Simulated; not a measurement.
The numbers below are computed, except where a source is named.
Species: Cf LXXXVII. Configuration: [Ne] 3s1.75 3d0.25 (fractional occupations, a model configuration). Level of theory: scalar-relativistic Kohn-Sham, PBE, spin-unpolarised, spherical densities, finite nucleus; Fermi nuclear charge, rms radius 5.84 fm (estimated from 0.836 A^(1/3) + 0.57 fm) (a radial shooting solver on a logarithmic mesh with Libxc functionals).

Unscreened Slater integrals over Kohn-Sham orbitals (eV).

integral,value
"F0(3d,3d)",215.77
"F2(3d,3d)",112.34
"F4(3d,3d)",72.889
"F0(3d,3s)",202.48
"G2(3d,3s)",83.052
"F0(3d,2p)",271.13
"F2(3d,2p)",84.736
"G1(3d,2p)",81.590
"G3(3d,2p)",47.020
"F0(3d,2s)",270.05
"G2(3d,2s)",66.447
"F0(3s,3s)",195.01
"F0(3s,2p)",253.72
"G1(3s,2p)",27.730
"F0(3s,2s)",251.64
"G0(3s,2s)",22.668
"F0(2p,2p)",510.66
"F2(2p,2p)",239.43
"F0(2p,2s)",490.83
"G1(2p,2s)",287.49
"F0(2s,2s)",480.32

Derived for the open shells (J is the average intra-shell exchange parameter used in DFT+U). 3d: Racah B = F2/49 - 5 F4/441 = 1.466 eV, C = 35 F4/441 = 5.785 eV, C/B = 3.95, F4/F2 = 0.649, J = (F2 + F4)/14 = 13.23 eV.

Cost: the calculation behind this took 0.07 s of wall time on one thread (processor not recorded).
